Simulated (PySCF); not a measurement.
The PySCF input:
```python
from pyscf import gto, scf
from pyscf.geomopt import geometric_solver

mol = gto.M(
    atom='''
O     1.656390   -0.356774    0.346305
C     0.582318   -0.116553    0.138816
S    -0.938463    0.060931   -0.144242
H    -1.402811   -0.453501    0.929323
''',
    basis='sto-3g',
    charge=1,
    spin=0,
    verbose=3,
)

def method(m):
    mf = scf.RHF(m)
    return mf

conv, mol_eq = geometric_solver.kernel(method(mol), maxsteps=100)
print('optimisation converged:', conv)
print(mol_eq.tostring(format='xyz'))
mf = method(mol_eq)
mf.kernel()
```

Question: What total energy at the end of the optimisation does HF/STO-3G (PySCF) give?

Answer: -504.751302 Ha

Question: Estimate the HOMO-LUMO gap that HF/STO-3G returns for this input.

Answer: 14.70 eV

Question: Give the HOMO energy at the level HF/STO-3G.

Answer: -17.12 eV

Question: What Mulliken (on the basis functions themselves) charges in atom order does HF/STO-3G give?

Answer: O1 0.04, C2 0.34, S3 0.50, H4 0.12

Question: Estimate the nuclear repulsion energy that HF/STO-3G returns for this input.

Answer: 84.2047 Eh

Question: Give the number of basis functions at the level HF/STO-3G.

Answer: 20
